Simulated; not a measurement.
Reactions of H4NOSb (`[NH2][SbH][OH]`).

Gas-phase electronic energies from the program, PBE0-D4/def2-TZVP geometries. CCSD(T)/CBS is the MP2 limit (def2-TZVPP, def2-QZVPP) plus CCSD(T) − MP2 in def2-TZVPP, frozen cores. This one scheme is used for every species. DFT in def2-TZVPP. Elements past krypton have def2 core potentials. For Sb outer-core shells are correlated without core-valence functions, which leaves a few kJ/mol of doubt a bond. One conformer a species, not always the lowest.

```json
{"reaction": "`[NH2][SbH][OH]` + `C#C[SiH2]N` → `N[SiH2][SbH][OH]` + `C#CN`", "ωB97X-V (kcal/mol)": "17.5", "MP2/CBS(def2) (kcal/mol)": "21.4"}
{"reaction": "`[NH2][SbH][OH]` + CH₃OH → `[NH2][SbH][CH2]O` + H₂O", "ωB97X-V (kcal/mol)": "12.7", "MP2/CBS(def2) (kcal/mol)": "10.5"}
{"reaction": "`[NH2][SbH][OH]` + NH₃ → `[NH2][SbH][NH2]` + H₂O", "ωB97X-V (kcal/mol)": "7.8", "MP2/CBS(def2) (kcal/mol)": "6.5"}
{"reaction": "`[NH2][SbH][OH]` + `NC(O)O` → `[NH2][SbH][NH2]` + `OC(O)O`", "ωB97X-V (kcal/mol)": "7.0", "MP2/CBS(def2) (kcal/mol)": "7.8"}
{"reaction": "`[NH2][SbH][OH]` + CH₃OH → `C[O][SbH][NH2]` + H₂O", "ωB97X-V (kcal/mol)": "-1.1", "MP2/CBS(def2) (kcal/mol)": "-2.8"}
```

Q: Give the CCSD(T)/CBS values in the same order. (Estimate.)

A: Computed: 20.4, 10.8, 6.6, 7.2, -2.2 kcal/mol.

Largest T1 diagnostic: 0.014, for `[NH2][SbH][OH]`.

Wall-clock times of runs on species here (3 to 10 atoms): PBE0-D4/def2-TZVPP single point (12 runs), 0.2 to 3.7 s each; CCSD(T)/def2-TZVPP single point (12 runs), 0.3 s to 2.7 min each. They ran on 2 to 4 threads of various AMD EPYC, Arm Neoverse and Intel Xeon processors (where recorded). Some hosts were shared with other jobs. The program was a development build.
